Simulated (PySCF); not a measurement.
Choosing a molecule for a target property.

All species are isolated and taken at one optimised geometry, non-relativistic unless stated; the electronic structure was computed with PySCF and density fitting.

Dipoles, sizes and rotational constants follow the conformer. The torsions of the flexible species, by atom-mapped SMILES:
- `[N:1]#[C:2][c:3]1[cH:4][cH:5][n:6][c:7]([NH2:8])[cH:9]1`: H–N8–C7–N6 -165°, H–N8–C7–N6 -11°
- `[CH:1]#[C:2][CH2:3][C:4](=[O:5])[O:6][SiH2:7][CH:8]=[CH2:9]`: C2–C3–C4–O5 -99°, C3–C4–O6–Si7 -177°, C4–O6–Si7–C8 -66°, O6–Si7–C8–C9 -157°
- `[SH:1][c:2]1[cH:3][cH:4][cH:5][c:6]([Cl:7])[cH:8]1`: H–S1–C2–C3 180°
- `[NH3+:1][CH2:2][CH:3]1[CH2:4][CH2:5]1`: N1–C2–C3–C4 -73°

(1) Wanted: lowest singlet excitation below 3.7 eV (TDDFT PBE0/def2-SVPD) and dipole moment below 3.3 D (PBE0/def2-SVPD), at GFN2-xTB geometries. Which candidate meets both?
A. `CC1=C(C#N)C=NN=C1`
B. `Sc1cccc(Cl)c1`
C. `N#CC#CC#CC(F)=C(F)F`
D. `Nc1cc(C#N)ccn1`
E. `C#CCC(=O)O[SiH2]C=C`

(2) Wanted: electronic spatial extent ⟨r²⟩ about the centre of nuclear charge above 1700 bohr² (PBE0/def2-SVPD) and smallest rotational constant below 0.4 GHz (GFN2-xTB), at GFN2-xTB geometries. Which candidate meets both?
A. `Sc1cccc(Cl)c1`
B. `N#CC1=CC(N)=NC=C1`
C. `[NH3+]CC1CC1`
D. `Cc1cnncc1C#N`
E. `[NH3+]C1CCC1`
F. `C#CCC(=O)O[SiH2]C=C`
G. `N#CC#CC#CC(F)=C(F)F`

(3) Wanted: lowest triplet excitation (Tamm–Dancoff) between 4 eV and 7.3 eV (TDA PBE0/def2-SVPD) and HOMO–LUMO gap above 7.6 eV (PBE0/def2-SVPD), at GFN2-xTB geometries. Which candidate meets both?
A. `c1cc(Cl)cc(S)c1`
B. `O=C(O[SiH2]C=C)CC#C`
C. `N#CC#CC#CC(F)=C(F)F`
D. `C(C1CC1)[NH3+]`
E. `C1CC(C1)[NH3+]`
F. `N#Cc1ccnc(N)c1`

(4) Wanted: static isotropic polarisability above 102 au (PBE0/def2-SVPD) and HOMO energy below -6.8 eV (PBE0/def2-SVPD), at GFN2-xTB geometries. Which candidate meets both?
A. `Cc1cnncc1C#N`
B. `[NH3+]C1CCC1`
C. `N#CC#CC#CC(F)=C(F)F`
D. `C#CCC(=O)O[SiH2]C=C`
E. `Sc1cccc(Cl)c1`
F. `N#CC1=CC(N)=NC=C1`

## Answers

(1) A. Computed values:
```
            species  lowest singlet excitation  dipole moment
  CC1=C(C#N)C=NN=C1                    3.06 eV         3.12 D
N#CC#CC#CC(F)=C(F)F                    3.26 eV         3.56 D
     Nc1cc(C#N)ccn1                    4.18 eV         3.92 D
      Sc1cccc(Cl)c1                    4.77 eV         0.74 D
C#CCC(=O)O[SiH2]C=C                    5.63 eV         1.83 D
```

(2) G. Computed values:
```csv
species,electronic spatial extent ⟨r²⟩ about the centre of nuclear charge,smallest rotational constant
[NH3+]C1CCC1,423 bohr²,3.367 GHz
[NH3+]CC1CC1,474 bohr²,2.844 GHz
Cc1cnncc1C#N,1079 bohr²,1.021 GHz
N#CC1=CC(N)=NC=C1,1177 bohr²,0.917 GHz
Sc1cccc(Cl)c1,1539 bohr²,0.670 GHz
C#CCC(=O)O[SiH2]C=C,1896 bohr²,0.592 GHz
N#CC#CC#CC(F)=C(F)F,3127 bohr²,0.297 GHz
```

(3) D. Computed values:
```
            species  lowest triplet excitation (Tamm–Dancoff)  HOMO–LUMO gap
N#CC#CC#CC(F)=C(F)F                                   2.59 eV        4.69 eV
     N#Cc1ccnc(N)c1                                   3.15 eV        4.99 eV
    c1cc(Cl)cc(S)c1                                   3.76 eV        5.86 eV
O=C(O[SiH2]C=C)CC#C                                   4.23 eV        7.15 eV
     C(C1CC1)[NH3+]                                   6.99 eV        8.12 eV
     C1CC(C1)[NH3+]                                   7.60 eV        8.77 eV
```

(4) C. Computed values:
```csv
species,static isotropic polarisability,HOMO energy
[NH3+]C1CCC1,49.6 au,-13.54 eV
Cc1cnncc1C#N,85.0 au,-7.19 eV
N#CC1=CC(N)=NC=C1,90.3 au,-6.89 eV
C#CCC(=O)O[SiH2]C=C,99.6 au,-7.86 eV
Sc1cccc(Cl)c1,104.9 au,-6.68 eV
N#CC#CC#CC(F)=C(F)F,120.2 au,-7.72 eV
```

Cost: 7 timed runs behind this (TDDFT PBE0/def2-SVPD; inputs of 11 to 17 atoms) took 16 s to 2 min of wall time each (median 48 s), on one thread of Arm Neoverse V1 or Arm Neoverse V2 (where recorded). Some hosts were shared, so the times are rough.
